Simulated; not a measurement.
`[F][GaH2]` + `B1CN1` → `[GaH2][N]1BC1` + H–F  (ligand exchange at a Ga–F bond)

Calculated with an electronic-structure code (gas phase, PBE0-D4/def2-TZVP geometries, no zero-point term in ΔE). CCSD(T)/CBS is the MP2 limit (def2-TZVPP, def2-QZVPP) plus CCSD(T) − MP2 in def2-TZVPP, frozen cores. This one scheme is used for every species. DFT in def2-TZVPP. B3LYP here is the variant with VWN-RPA as its local correlation; programs differ in this. For Ga outer-core shells are correlated without core-valence functions, which leaves a few kJ/mol of doubt a bond. Scalar relativity is left out up to krypton.

`[F][GaH2]`:

Cartesian coordinates in Å:
```
F 1.468 -0.025 -0.714
Ga -0.113 0.002 0.055
H -1.297 -0.182 -0.937
H -0.058 0.205 1.596
```

`B1CN1`:

```xyz
7

B    -0.484    0.809    0.150
C     0.531   -0.172   -0.516
N    -0.357   -0.441    0.620
H    -1.052    1.838    0.287
H     0.300   -0.684   -1.450
H     1.598   -0.120   -0.301
H    -0.536   -1.231    1.210
```

`[GaH2][N]1BC1`:

Z-matrix (Å, degrees):
```
C
N 1 1.494
B 1 1.538 2 53.5
H 1 1.089 2 116.1 3 -111.7
H 1 1.089 2 116.1 3 111.7
Ga 2 1.837 1 140.5 3 -179.9
H 3 1.184 1 155.3 2 179.9
H 6 1.560 2 115.7 1 -180.0
H 6 1.560 2 116.8 1 0.0
```

H–F:

```xyz
2

F     0.338    0.121   -0.288
H    -0.338   -0.121    0.288
```

(1) Is it downhill or uphill in electronic energy at CCSD(T)/CBS, and by how much? (An estimate is asked.)

(2) What do these levels give: PBE0-D4, B3LYP-D4, B2PLYP, B3LYP, HF/def2-SVP, SCS-MP2/def2-TZVPP? (Estimate.)

Largest T1 diagnostic among the species: 0.014.

Answers

(1) Computed: Uphill: ΔE = +23.2 kJ/mol.

(2) The calculation gave: PBE0-D4 31.1, B3LYP-D4 34.9, B2PLYP 36.3, B3LYP 43.8, HF/def2-SVP 48.0, SCS-MP2/def2-TZVPP 26.3 kJ/mol.

From r2SCAN to r2SCAN0 (25 % exact exchange), in def2-TZVPP and without D4, ΔE moves by −3.2 kJ/mol. At CCSD(T), def2-SVP lies +19.2 kJ/mol from the extrapolated value and def2-TZVPP +1.9 kJ/mol.

Wall times of runs on species here (2 to 9 atoms): CCSD(T)/def2-SVP single point (4 runs), 0.15 to 7.5 s each; B3LYP-D4/def2-TZVPP single point (4 runs), 0.25 to 7 s each; PBE0-D4/def2-TZVP relaxation (4 runs), 0.76 to 68 s each; MP2/def2-QZVPP single point, 29 s. They ran on 2 threads of Arm Neoverse V1 or Intel Xeon Platinum 8581C (where recorded). Some hosts were shared, and the program was a development build.
